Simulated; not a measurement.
Results of a calculation; reference values are marked as such.
All-electron atom: V IV in [Ar] 3d2. Level of theory: scalar-relativistic Kohn-Sham, LDA (Slater exchange, Perdew-Wang correlation), spin-unpolarised, spherical densities, finite nucleus; Fermi nuclear charge, rms radius 3.6002 fm (a radial shooting solver on a logarithmic mesh with Libxc functionals).

Unscreened Slater integrals over Kohn-Sham orbitals (hartree). Empty in this configuration: 4s.

integral      value
F0(3d,3d)   0.78071
F2(3d,3d)   0.36718
F4(3d,3d)   0.22962
F0(3d,3p)   0.83688
F2(3d,3p)   0.39993
G1(3d,3p)   0.49748
G3(3d,3p)   0.30197
F0(3d,3s)   0.85781
G2(3d,3s)   0.37942
F0(3d,2p)    1.0789
F2(3d,2p)   0.19635
G1(3d,2p)   0.14044
G3(3d,2p)  0.079583
F0(3d,4s)   0.44456
G2(3d,4s)  0.061736
F0(3p,3p)   0.90813
F2(3p,3p)   0.45570
F0(3p,3s)   0.93244
G1(3p,3s)   0.61919
F0(3p,2p)    1.2345
F2(3p,2p)   0.24255
G0(3p,2p)  0.095626
G2(3p,2p)  0.099384
F0(3p,4s)   0.45515
G1(3p,4s)  0.037992
F0(3s,3s)   0.95919
F0(3s,2p)    1.2763
G1(3s,2p)   0.10503
F0(3s,4s)   0.45826
G0(3s,4s)  0.027278
F0(2p,2p)    3.3312
F2(2p,2p)    1.5626
F0(2p,4s)   0.50199
G1(2p,4s)  0.015154
F0(4s,4s)   0.36062

Derived for the open shells (J is the average intra-shell exchange parameter used in DFT+U). 3d: Racah B = F2/49 - 5 F4/441 = 0.004890 hartree, C = 35 F4/441 = 0.01822 hartree, C/B = 3.73, F4/F2 = 0.625, J = (F2 + F4)/14 = 0.04263 hartree.

The run behind this took 0.09 s of wall time on one thread (processor not recorded).
